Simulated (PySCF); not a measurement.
Removal energies of Og from EOM-IP-GCCSD

Reference: closed-shell Og, [Rn] 5f14 6d10 7s2 7p6; one electron is removed. Calculated with PySCF 2.14, two-component X2C-1e with screened spin-orbit coupling, dyall-v3z with one added diffuse shell each of s, p, d, f type (31s30p21d14f, 324 functions); frozen [Xe] 4f14 5d10 5f14; the 286 highest virtual spinors dropped; of the others 106 kept and the rest restored at second order. No Breit or QED terms. Binding energies in eV.

| level | Koopmans | second order | EOM-CCSD |
| --- | --- | --- | --- |
| 6d3/2 | 48.227 | 44.258 | 45.659 |
| 6d5/2 | 40.628 | 36.969 | 38.101 |
| 7p1/2 | 20.062 | 18.227 | 18.727 |
| 7p3/2 | 8.314 | 8.687 | 8.690 |

In EOM-CCSD the overlap with the one-orbital guess is low for 6d3/2 (weight 0.86). That can mean mixing with two-hole, one-particle states, where second order and EOM-CCSD lose accuracy, or only a rotation among the degenerate components of the shell; the terms of those configurations are not listed.

Only part of the computed levels is shown.

Where second order misses EOM-CCSD by more than 1 eV, it overshoots the relaxation and correlation of that hole or particle, which higher orders damp.

Timing: the PySCF run behind this needed 18 s of wall time on 8 threads of Intel Xeon 6975P-C. The host was shared, so the time is rough. Work shared with other runs, such as the integrals, isn't counted.
